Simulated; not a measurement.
Values are calculated unless marked as measured or tabulated.
Isoelectronic series with 4 electrons, all held in the configuration [He] 2s2, which need not be the ground one along the series. Code: a radial shooting solver on a logarithmic mesh with Libxc functionals. Model: scalar-relativistic Kohn-Sham, SCAN, spin-polarised, spherical densities, finite nucleus; meta-GGA in the generalised Kohn-Sham scheme; Fermi nuclear charge, rms radius of each element as measured or else 0.836 A^(1/3) + 0.57 fm. Total energies (hartree) and orbital eigenvalues (hartree):

ion	E (hartree)	2s	1s
Es95+	-14372.0108	-1429.552	-5624.280
Md97+	-15100.8244	-1505.753	-5907.928
Lr99+	-15860.6886	-1585.520	-6203.336
Db101+	-16654.2427	-1669.158	-6511.492
Bh103+	-17483.2797	-1756.913	-6833.027
Rg107+	-19256.4913	-1945.942	-7519.317
Mc111+	-21204.6600	-2155.672	-8271.043
Ts113+	-22252.9012	-2269.405	-8674.515

Run times: 8 timed runs behind this needed 0.11 to 0.12 s of wall time each (median 0.11 s), on one thread (processor not recorded).
